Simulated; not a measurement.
Molecule: SbF3, charge 0, multiplicity 3. 
Coordinates optimised at B3LYP-D3(BJ)/def2-TZVP:
```
Sb
F 1 1.9111
F 1 1.9719 2 104.60
F 1 1.9719 2 104.60 3 180.00
```
Charge 0, spin multiplicity 3.

Basis-set convergence of Hartree-Fock and MP2 correlation energies (hartree) with the program. Cores are frozen in MP2, double hybrids, RPA and coupled cluster. Open shells: UHF or UKS. Spin-orbit coupling is left out. The frozen core is the preceding noble-gas configuration, with the filled d and f shells of earlier blocks. Past Kr the def2 sets carry scalar-relativistic core potentials.

```json
[
 {"basis": "def2-SVP", "functions": "68", "E(HF)": "-537.27136", "E(corr, MP2)": "-0.64133"},
 {"basis": "def2-TZVPP", "functions": "143", "E(HF)": "?", "E(corr, MP2)": "?"}
]
```

Q: What belongs in the gaps?

A: 
- def2-TZVPP, E(HF): -537.68296
- def2-TZVPP, E(corr, MP2): -0.86270
